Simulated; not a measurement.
A structure drawn as `O=C=N[Si](F)F`, with this starting geometry:

Cartesian coordinates in Å:
```
O -0.154 -2.741 -0.012
C 0.130 -1.547 0.148
N 0.419 -0.401 0.336
Si 0.252 1.260 0.202
F -1.149 1.747 0.679
F 0.502 1.681 -1.354
```

Total charge 0; spin multiplicity 2.

Problem. Does it keep its bonds when the program relaxes it at PBE-D4/def2-SVP and then PBE0-D4/def2-TZVP?

Solution. Yes, every drawn bond is still there and no new one forms.

Problem. Give the relaxed structure. (Best estimate.)

Solution. The program gave:
```xyz
6

O    -1.383   -0.297    2.410
C    -0.848   -0.105    1.400
N    -0.319    0.136    0.348
Si    0.784   -0.267   -0.874
F     1.785    0.947   -1.052
F    -0.019   -0.413   -2.232
```
All modes are real.

Atoms count as bonded under 1.1 times the sum of their covalent radii (H–H under 0.85 Å, pairs among N, O and F under 1.55 Å), and a drawn bond as lost past 1.3 times.

Wall-clock times of runs on this molecule (6 atoms): PBE0-D4/def2-SVP single point, 1.1 s; PBE0-D4/def2-TZVP relaxation, 33 s; PBE0-D4/def2-TZVP vibrational analysis, 76 s. They ran on 4 threads of Arm Neoverse V2. The hosts were shared with other jobs. The program was a development build.
